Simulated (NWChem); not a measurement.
# CH3NO2Si; SMILES O[Si@H]1N=CO1

```xyz
8

O     -0.0312    -1.8573    -0.4369
Si     0.0261    -0.4549     0.4034
N      1.1247     0.8500    -0.0770
C      0.0329     1.4965    -0.2753
O     -1.1151     0.7878    -0.0813
H      0.1283    -1.8311    -1.3860
H     -0.0930    -0.8130     1.8278
H     -0.0824     2.5519    -0.5703
```
Atoms are numbered in this order, from 1.

Level: PBE0/def2-SVP (NWChem), optimised geometry, unscaled harmonic frequencies. 

Task: List the harmonic frequencies with IR intensities, and the thermochemistry.

Result: 
| frequency (cm⁻¹) | IR intensity (km/mol) |
|---|---|
| 200 | 12.4 |
| 223 | 7.3 |
| 372 | 127.1 |
| 463 | 66.3 |
| 586 | 30.3 |
| 656 | 49.6 |
| 707 | 3.7 |
| 792 | 73.5 |
| 887 | 211.8 |
| 946 | 33.5 |
| 999 | 222.2 |
| 1014 | 29.6 |
| 1161 | 174.6 |
| 1310 | 14.8 |
| 1635 | 179.6 |
| 2348 | 90.6 |
| 3155 | 23.2 |
| 3925 | 142.1 |

```json
{
  "zero_point_energy": "30.5 kcal/mol",
  "thermal correction to the enthalpy at 298.15 K (with zero-point energy)": "34.4 kcal/mol",
  "heat capacity Cv": "18.0 cal/(mol K)",
  "entropy at 298.15 K and 1 atm (symmetry number 1)": "72.5 cal/(mol K)",
  "dipole_moment": "1.13 D"
}
```

Rigid rotor and harmonic oscillator.
